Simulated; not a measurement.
Reaction (silylene loss): `OC(Cl)O[SiH3]` → `OC(O)Cl` + `[SiH2]`

Computed with an electronic-structure code on PBE0-D4/def2-TZVP structures; ΔE is electronic, products minus reactants. CCSD(T)/CBS is the MP2 limit (def2-TZVPP, def2-QZVPP) plus CCSD(T) − MP2 in def2-TZVPP, frozen cores. This one scheme is used for every species. Functionals use def2-TZVPP. One conformer a species, not always the lowest.

```json
{"level": "LDA (SPW92)", "ΔE (kcal/mol)": "81.1", "difference from CCSD(T)/CBS": "4.5"}
{"level": "B97M-V", "ΔE (kcal/mol)": "75.5", "difference from CCSD(T)/CBS": "-1.1"}
{"level": "B2PLYP", "ΔE (kcal/mol)": "76.2", "difference from CCSD(T)/CBS": "-0.4"}
{"level": "PBE-QIDH", "ΔE (kcal/mol)": "79.8", "difference from CCSD(T)/CBS": "3.2"}
{"level": "PBE", "ΔE (kcal/mol)": "72.8", "difference from CCSD(T)/CBS": "-3.8"}
{"level": "revPBE", "ΔE (kcal/mol)": "68.9", "difference from CCSD(T)/CBS": "-7.7"}
{"level": "BLYP", "ΔE (kcal/mol)": "69.4", "difference from CCSD(T)/CBS": "-7.2"}
{"level": "BHLYP", "ΔE (kcal/mol)": "77.0", "difference from CCSD(T)/CBS": "0.4"}
{"level": "CCSD/def2-TZVPP", "ΔE (kcal/mol)": "74.3", "difference from CCSD(T)/CBS": "-2.3"}
{"level": "CCSD/CBS(def2)", "ΔE (kcal/mol)": "75.9", "difference from CCSD(T)/CBS": "-0.7"}
{"level": "CCSD(T)/CBS", "ΔE (kcal/mol)": "76.6", "difference from CCSD(T)/CBS": "0"}
```

Largest T1 diagnostic among the species: 0.014.

The D4 term adds +3.1 kcal/mol with B3LYP and +1.7 kcal/mol with PBE0; it sums over pairs of atoms, weighted by their polarisabilities, and B3LYP, whose exchange is more repulsive, gets the larger term. Leaving LDA and LC-ωPBE aside and taking each functional with its dispersion term where it has one, the values, not all of them listed here, spread over 8.1 kcal/mol, from BLYP-D4 to r2SCAN0-D4. LDA lies +8.3 kcal/mol from PBE without D4.

CCSD(T)/CBS has its own doubt, a few kJ/mol and more with outer-core shells, so smaller differences from it don't rank the levels.

B3LYP here is the variant with VWN-RPA as its local correlation; programs differ in this.

Wall-clock times of runs on species here (3 to 10 atoms): BLYP-D4/def2-TZVPP single point (3 runs), 0.25 to 2 s each; PBE0-D4/def2-TZVPP single point (3 runs), 0.25 to 3 s each; r2SCAN0-D4/def2-TZVPP single point (3 runs), 0.5 to 5.5 s each; B97M-V/def2-TZVPP single point (3 runs), 0.65 to 9.5 s each; MP2/def2-QZVPP single point (2 runs), 12 to 23 s each; PBE0-D4/def2-TZVP vibrational analysis (3 runs), 0.9 s to 2.3 min each. They ran on 2 to 4 threads of Arm Neoverse V1 or Arm Neoverse V2 (where recorded). Some hosts were shared with other jobs. The program was a development build.
